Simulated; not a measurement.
Reactions of C2H7ClSi2, SMILES `Cl[SiH2][SiH]1CC1`.

Gas-phase electronic energies from the program, PBE0-D4/def2-TZVP geometries. CCSD(T)/CBS adds triple-zeta CCSD(T) − MP2 to the extrapolated MP2 energy (def2 sets, frozen cores). This one scheme is used for every species. Functionals use def2-TZVPP. For Br, Ga outer-core shells are correlated without core-valence functions, which leaves a few kJ/mol of doubt a bond. Scalar relativity is left out up to krypton. One conformer a species, not always the lowest.

```tsv
reaction	CCSD(T)/CBS(def2) (kJ/mol)
`Cl[SiH2][SiH]1CC1` + `N=C=O` → `O=C=N[SiH2]Cl` + `C1C[SiH2]1`	-85
`Cl[SiH2][SiH]1CC1` + `NCF` → `FCN[SiH2]Cl` + `C1C[SiH2]1`	?
`Cl[SiH2][SiH]1CC1` + HBr → `Cl[SiH2]Br` + `C1C[SiH2]1`	-84
`Cl[SiH2][SiH]1CC1` + `O[SiH](O)S` → `O[SiH](O)S[SiH2]Cl` + `C1C[SiH2]1`	-62
`Cl[SiH2][SiH]1CC1` + `F[CH2][GaH][SH]` → `F[CH2][GaH][SiH2]Cl` + `S[SiH]1CC1`	47
`Cl[SiH2][SiH]1CC1` + `CCO` → `CCO[SiH2]Cl` + `C1C[SiH2]1`	-99
`Cl[SiH2][SiH]1CC1` + `O[SiH2]S` → `O[SiH2][SiH2]Cl` + `S[SiH]1CC1`	?
```

**Question.** Fill in the missing values. (An estimate is asked.)

**Answer.** The program gave: `Cl[SiH2][SiH]1CC1` + `NCF` → `FCN[SiH2]Cl` + `C1C[SiH2]1`: -44.2 kJ/mol; `Cl[SiH2][SiH]1CC1` + `O[SiH2]S` → `O[SiH2][SiH2]Cl` + `S[SiH]1CC1`: +29.7 kJ/mol.

Largest T1 diagnostic: 0.018, for `N=C=O`.

Wall-clock times of runs on species here: PBE0-D4/def2-TZVP vibrational analysis (15 runs), 3.5 s to 5.1 min each. They ran on 2 to 4 threads of various AMD EPYC, Arm Neoverse and Intel Xeon processors (where recorded), plus one NVIDIA H100 GPU for one of the runs. Some shared hosts and GPUs; development build.
